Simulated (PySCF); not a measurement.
## `F[C@H]1[C@@H](Br)[C@H]1C(Cl)Cl`, C₄H₄BrCl₂F

Molfile (atoms numbered from 1):
```
C4H4BrCl2F
     RDKit          3D

 12 12  0  0  0  0  0  0  0  0999 V2000
   -1.1883   -0.7996    1.4565 F   0  0  0  0  0  0  0  0  0  0  0  0
   -1.2168   -0.5274    0.1325 C   0  0  1  0  0  0  0  0  0  0  0  0
   -0.9383    0.8742   -0.3138 C   0  0  1  0  0  0  0  0  0  0  0  0
   -0.6169    2.2376    0.9920 Br  0  0  0  0  0  0  0  0  0  0  0  0
    0.0869   -0.2071   -0.5498 C   0  0  1  0  0  0  0  0  0  0  0  0
    1.3530   -0.2354    0.2539 C   0  0  0  0  0  0  0  0  0  0  0  0
    2.0175   -1.8871    0.2595 Cl  0  0  0  0  0  0  0  0  0  0  0  0
    2.5443    0.8825   -0.4598 Cl  0  0  0  0  0  0  0  0  0  0  0  0
   -1.9750   -1.1246   -0.3608 H   0  0  0  0  0  0  0  0  0  0  0  0
   -1.4815    1.2718   -1.1592 H   0  0  0  0  0  0  0  0  0  0  0  0
    0.2161   -0.5456   -1.5714 H   0  0  0  0  0  0  0  0  0  0  0  0
    1.2001    0.0599    1.2944 H   0  0  0  0  0  0  0  0  0  0  0  0
  1  2  1  0
  2  3  1  0
  3  4  1  0
  3  5  1  0
  5  6  1  0
  6  7  1  0
  6  8  1  0
  5  2  1  0
  2  9  1  6
  3 10  1  6
  5 11  1  6
  6 12  1  0
M  END
```

Level of theory: TDDFT CAM-B3LYP/def2-SVPD circular dichroism and optical rotation, one conformer, gas phase in PySCF 2.14.0. Geometry: GFN2-xTB.

The molecule is flexible and this is one conformer; a measurement averages over conformers. The calculation is non-relativistic, which matters for the atoms heavier than Zn.

Stereocentres: C2 R, C3 S, C5 R.

**Question.** Give the optical rotatory dispersion at 633, 589.3, 546, 436, 405, 365, 355 nm.

**Answer.** [α] in deg dm⁻¹ (g/mL)⁻¹:
| λ (nm) | origin-invariant length gauge | modified velocity gauge | length gauge (centre of mass) | isotropic polarisability (au) |
| --- | --- | --- | --- | --- |
| 633 | -77.9 | -76.1 | -77.1 | 95.8 |
| 589.3 | -91.3 | -89.2 | -90.4 | 96.1 |
| 546 | -108.5 | -106.0 | -107.5 | 96.5 |
| 436 | -184.9 | -180.6 | -183.2 | 98.2 |
| 405 | -222.5 | -217.3 | -220.5 | 99.0 |
| 365 | -292.4 | -285.4 | -289.9 | 100.3 |
| 355 | -315.4 | -307.9 | -312.9 | 100.8 |

**Question.** And for the mirror image at 589.3 nm?

**Answer.** +91.3 deg dm⁻¹ (g/mL)⁻¹ (origin-invariant length gauge): the same size and the opposite sign.

**Question.** What is the molar rotation [Φ] = [α]·M/100 of the geometry above at 589.3 nm?

**Answer.** With M = 221.88 g/mol, -202.6 deg cm² dmol⁻¹ (origin-invariant length gauge).

The first excitation lies at 5.78 eV (214 nm) with R = -1.2 × 10⁻⁴⁰ esu² cm² (velocity form).

The PySCF run behind this (12 atoms in its input) needed 2.2 min (wall time) on one thread of Arm Neoverse V2, with a peak memory of 1.2 GiB. The host was shared with other jobs.
